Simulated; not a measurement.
Reactions of C2H6ClNSi (`C=N[SiH](C)Cl`).

Computed with an electronic-structure code on PBE0-D4/def2-TZVP structures; ΔE is electronic, products minus reactants. CBS: MP2 limit from def2 TZ/QZ plus the TZ coupled-cluster correction, frozen cores. This one scheme is used for every species. Elements past krypton have def2 core potentials. For Ge, Sn outer-core shells are correlated without core-valence functions, which leaves a few kJ/mol of doubt a bond. Scalar relativity is left out up to krypton. One conformer a species, not always the lowest.

Problem. Order these by ΔE at CCSD(T)/CBS, lowest first. (An estimate is asked.)
A. `C=N[SiH](C)Cl` + H₂S → `C[SiH](S)Cl` + `C=N`
B. `C=N[SiH](C)Cl` + `[CH3][GeH2][Cl]` → `C=N[SiH2]Cl` + `C[CH2][GeH2][Cl]`
C. `C=N[SiH](C)Cl` + `S[SiH2]Cl` → `C[SiH](Cl)S[SiH2]Cl` + `C=N`
D. `C=N[SiH](C)Cl` + `O=C=[N][SnH3]` → `C[SiH](Cl)N=C=O` + `C=[N][SnH3]`
E. `C=N[SiH](C)Cl` + `N=C[SiH3]` → `C/N=C\[SiH3]` + `C=N[SiH2]Cl`
F. `C=N[SiH](C)Cl` + `CO[SiH](O)F` → `CO[SiH](F)OC` + `C=N[SiH2]Cl`
G. `C=N[SiH](C)Cl` + `C=C(C)CN` → `C=N[SiH](N)Cl` + `C=C(C)CC`
H. `C=N[SiH](C)Cl` + `N[CH2][GeH3]` → `C[SiH](Cl)CN` + `C=[N][GeH3]`

Solution. G (-84.5 kJ/mol), C (-18.4 kJ/mol), A (-8.7 kJ/mol), D (+11.4 kJ/mol), H (+39.4 kJ/mol), B (+60.4 kJ/mol), E (+74.0 kJ/mol), F (+111.2 kJ/mol).

Largest T1 diagnostic: 0.016, for `O=C=[N][SnH3]`.

Wall times of runs on species here (3 to 15 atoms): PBE0-D4/def2-TZVP relaxation (22 runs), 0.6 to 68 s each on 2 to 4 threads, plus one NVIDIA H100 GPU for 2 of the runs; PBE0-D4/def2-TZVP vibrational analysis (17 runs), 2.9 s to 3.6 min each on 2 to 4 threads. They ran on various AMD EPYC, Arm Neoverse and Intel Xeon processors (where recorded). Some hosts and some GPUs were shared, and the program was a development build.
